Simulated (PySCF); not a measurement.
Two species compared at the same levels of theory.

First species: C₉H₁₃P.
Geometry (GFN2-xTB, Å), atoms numbered from 1 in this order:
```xyz
23
C9H13P angstrom
C      3.556   -0.458    0.438
C      2.291    0.180   -0.063
C      1.077   -0.369    0.310
C     -0.174    0.101   -0.067
C     -1.410   -0.615    0.424
C     -2.199   -1.200   -0.750
C     -2.291    0.314    1.262
C     -0.295    1.215   -0.893
C      0.775    1.924   -1.386
P      2.448    1.580   -1.090
H      3.576   -0.461    1.528
H      3.621   -1.492    0.101
H      4.430    0.081    0.077
H      1.111   -1.244    0.951
H     -1.090   -1.445    1.063
H     -3.048   -1.773   -0.384
H     -1.566   -1.858   -1.343
H     -2.572   -0.411   -1.398
H     -1.721    0.734    2.088
H     -3.136   -0.237    1.669
H     -2.676    1.135    0.660
H     -1.288    1.547   -1.165
H      0.574    2.779   -2.022
```

Second species: C10H11N.
SMILES with atom numbers: `[CH:1]#[C:2]/[C:3]([CH3:4])=[CH:5]/[CH2:6][n:7]1[cH:8][cH:9][cH:10][cH:11]1` (hydrogens: H12 on C1; H13, H14, H15 on C4; H16 on C5; H17, H18 on C6; H19 on C8; H20 on C9; H21 on C10; H22 on C11)

Levels: PBE0/pcSseg-1 for dipole moment, HOMO energy, LUMO energy and HOMO–LUMO gap; GFN2-xTB for rotational constant A and rotational constant C. Geometries: GFN2-xTB. Each structure is a single optimised conformer of the isolated species, non-relativistic unless stated. Electronic properties by PySCF.

Dipoles, sizes and rotational constants follow the conformer. The torsions of the flexible species, by atom-mapped SMILES:
- `[CH3:1][c:2]1[cH:3][c:4]([CH:5]([CH3:6])[CH3:7])[cH:8][cH:9][p:10]1`: C3–C4–C5–C6 -117°
- `[CH:1]#[C:2]/[C:3]([CH3:4])=[CH:5]/[CH2:6][n:7]1[cH:8][cH:9][cH:10][cH:11]1`: C3–C5–C6–N7 179°, C5–C6–N7–C8 -88°

Values for the first species:

* Dipole moment: 2.16 D
* HOMO energy: -6.71 eV
* LUMO energy: -1.21 eV
* HOMO–LUMO gap: 5.50 eV
* Rotational constant A: 2.103 GHz
* Rotational constant C: 0.608 GHz

(1) Estimate the same properties for the second species, and the change in each.

Answers

(1) 
| property | first | second | second less first |
| --- | --- | --- | --- |
| dipole moment | 2.16 D | 2.12 D | -0.04 D |
| HOMO energy | -6.71 eV | -6.13 eV | +0.58 eV |
| LUMO energy | -1.21 eV | -0.89 eV | +0.32 eV |
| HOMO–LUMO gap | 5.50 eV | 5.24 eV | -0.26 eV |
| rotational constant A | 2.103 GHz | 2.841 GHz | +0.738 GHz |
| rotational constant C | 0.608 GHz | 0.458 GHz | -0.150 GHz |

On the first: The dipole matches unit charges of opposite sign 0.45 Å apart (1 e·Å = 4.8032 D).

On the second: The dipole matches unit charges of opposite sign 0.44 Å apart (1 e·Å = 4.8032 D).

Time and hardware: of two timed runs behind this (PBE0/pcSseg-1 NMR shielding; inputs of 22 to 23 atoms), the shorter took 50 s of wall time and the longer 65 s, on one thread of Arm Neoverse V2. The hosts were shared with other jobs, which can slow a run.
